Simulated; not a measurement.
Reactions of C3H8Si2, SMILES `C=C1C[SiH]1[SiH3]`.

Program: an electronic-structure code. Geometries: PBE0-D4/def2-TZVP. ΔE: electronic, gas phase. CCSD(T)/CBS is the MP2 limit (def2-TZVPP, def2-QZVPP) plus CCSD(T) − MP2 in def2-TZVPP, frozen cores. This one scheme is used for every species, atoms too. Functionals use def2-TZVPP. Open shells (•) are unrestricted, without spin–orbit coupling. Spin–orbit coupling would lower the free atoms: a little for C, Si. Bonds to As, Br, Ge are less sure, by a few kJ/mol each and by 10 to 20 or more in all where they break to atoms, as the def2 sets lack core-valence functions. Scalar relativity is left out up to krypton. One conformer a species, not always the lowest.

| reaction | HF/CBS(def2) (eV) | B2PLYP (eV) | ωB97X-V (eV) | PBE-D4 (eV) | CCSD(T)/CBS(def2) (eV) |
| --- | --- | --- | --- | --- | --- |
| `C=C1C[SiH]1[SiH3]` + `CF` → `C=C1C[SiH]1CF` + SiH₄ | 0.24 | 0.29 | 0.29 | 0.40 | 0.33 |
| `C=C1C[SiH]1[SiH3]` + `[OH][GeH]([F])[F]` → `[F][GeH]([F])[O][SiH3]` + `C=C1C[SiH2]1` | -1.25 | -0.94 | -0.88 | -0.60 | -0.90 |
| `C=C1C[SiH]1[SiH3]` → `C#CC([SiH3])[SiH3]` | -0.51 | -0.21 | -0.09 | 0.20 | -0.21 |
| `C=C1C[SiH]1[SiH3]` + BH₃ → `B[SiH]1CC1=C` + SiH₄ | 0.16 | 0.04 | 0.10 | -0.03 | 0.08 |
| `C=C1C[SiH]1[SiH3]` + `O[SiH](O)Br` → `O[SiH](Br)O[SiH3]` + `C=C1C[SiH2]1` | -1.29 | -1.00 | -0.96 | -0.68 | -0.97 |
| `C=C1C[SiH]1[SiH3]` + H₂ → `C=C1C[SiH2]1` + SiH₄ | -0.46 | -0.18 | -0.13 | 0.05 | -0.09 |
| `C=C1C[SiH]1[SiH3]` → `C=C1C[SiH2]1` + `[SiH2]` | 2.25 | 2.49 | 2.66 | 2.72 | 2.56 |
| `C=C1C[SiH]1[SiH3]` + `C1[SiH2][AsH]1` → `[SiH3][As]1C[SiH2]1` + `C=C1C[SiH2]1` | -0.29 | -0.28 | -0.27 | -0.23 | -0.32 |
| `C=C1C[SiH]1[SiH3]` → 3 C• + 8 H• + 2 Si• | 36.24 | 48.05 | 48.84 | 49.40 | 48.57 |
| `C=C1C[SiH]1[SiH3]` + `CNB[SiH3]` → `CN([SiH3])B[SiH3]` + `C=C1C[SiH2]1` | -0.27 | -0.15 | -0.16 | 0.03 | -0.19 |

Largest T1 diagnostic: 0.016, for `B[SiH]1CC1=C`.

Wall-clock times of runs on species here (2 to 15 atoms): PBE-D4/def2-TZVPP single point (18 runs), 0.1 to 4.1 s each on 2 to 4 threads; CCSD(T)/def2-QZVPP single point (5 runs), 0.15 to 16 s each on 2 threads; PBE0-D4/def2-TZVP relaxation (18 runs), 0.15 s to 4.5 min each on 2 to 4 threads; PBE0-D4/def2-TZVP vibrational analysis (13 runs), 0.15 s to 3.5 min each on 2 to 4 threads. They ran on various AMD EPYC and Arm Neoverse processors (where recorded). Some hosts were shared with other jobs. The program was a development build.
